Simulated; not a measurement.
**Cost against result**

Saddle point of CH$_{6}$AlFOS, closed shell (CH₄AlFS ([CH3][Al]([F])[SH]) + H₂O → CH₄AlFO ([CH3][Al]([OH])[F]) + H₂S (still joined by a long Al–S bond); bonds formed: S2–H5; dative contacts that become bonds: Al1–O6; bonds broken: H5–O6; bonds weakened to dative contacts: Al1–S2), PBE0-D4/def2-TZVP structure:

Al1  (-0.164, -0.133, 0.370)
S2  (1.137, 1.901, 0.062)
C3  (-1.507, -0.433, -0.989)
F4  (-0.535, -0.188, 1.992)
H5  (1.794, 0.506, 0.099)
O6  (1.485, -0.831, 0.110)
H7  (1.234, 2.059, 1.394)
H8  (-1.103, -0.278, -1.993)
H9  (-1.892, -1.456, -0.944)
H10  (-2.359, 0.241, -0.865)
H11  (1.910, -1.389, 0.764)
(Å)

Barriers are electronic and count from the start structure reached by relaxing down the imaginary mode.

Basis: as named in each row; cores frozen in the correlated methods. B3LYP uses VWN-RPA correlation. Extrapolation: Hartree–Fock as exp(−7.88 √X), correlation as X^−2.97.

Times are rough, for one single point on 8 threads of a shared host (Intel Xeon 6975P-C).

The estimate by CCSD(T) at an estimated basis limit (MP2 extrapolated from triple and quadruple zeta, plus CCSD(T) − MP2 in triple zeta) is 15.15 kcal/mol.

| method | basis | time (s) | barrier (kcal/mol) | method less estimate |
| --- | --- | --- | --- | --- |
| HF | STO-3G | under 1 | 24.41 | 9.26 |
| PBE-D4 | STO-3G | under 1 | -4.72 | -19.87 |
| SPW92 | def2-SVP | under 1 | 5.53 | -9.63 |
| PBE-D4 | def2-SVP | under 1 | 8.61 | -6.54 |
| B3LYP-D4 | 6-31G | under 1 | 16.00 | 0.85 |
| PBE0-D4 | def2-SVP | under 1 | 12.50 | -2.66 |
| SPW92 | def2-TZVPP | under 1 | 6.20 | -8.96 |
| PBE-D4 | def2-TZVPP | under 1 | 9.06 | -6.09 |
| BLYP-D4 | def2-TZVPP | under 1 | 9.83 | -5.32 |
| B3LYP-D4 | def2-TZVPP | under 1 | 12.48 | -2.67 |
| BHLYP-D4 | def2-TZVPP | under 1 | 16.45 | 1.29 |
| r2SCAN-D4 | def2-TZVPP | 1 | 10.86 | -4.29 |
| PBE0-D4 | def2-TZVPP | 1 | 12.47 | -2.69 |
| CAM-B3LYP-D4 | def2-TZVPP | 1 | 13.34 | -1.82 |
| wB97M-V | def2-SVP | 1 | 14.31 | -0.84 |
| CCSD(T) | def2-SVP | 1 | 15.61 | 0.46 |
| r2SCAN0-D4 | def2-TZVPP | 1 | 13.46 | -1.70 |
| B2PLYP | def2-TZVPP | 2 | 13.35 | -1.80 |
| RPA on PBE | def2-TZVPP | 2 | 13.64 | -1.52 |
| PBE-QIDH | def2-TZVPP | 2 | 14.38 | -0.77 |
| B97M-V | def2-TZVPP | 2 | 14.12 | -1.04 |
| wB97X-V | def2-TZVPP | 2 | 14.36 | -0.79 |
| wB97M-V | def2-TZVPP | 2 | 14.59 | -0.56 |
| MP2 | def2-QZVPP | 6 | 13.65 | -1.50 |
| CCSD(T) | def2-TZVPP | 21 | 14.84 | -0.31 |

All methods are single points on the PBE0-D4 structures; a negative value means that the method puts the saddle structure below the start.

No T1 diagnostic of these runs exceeds 0.012.

Labels in which every atom is bracketed show which atoms are joined, not bond orders.
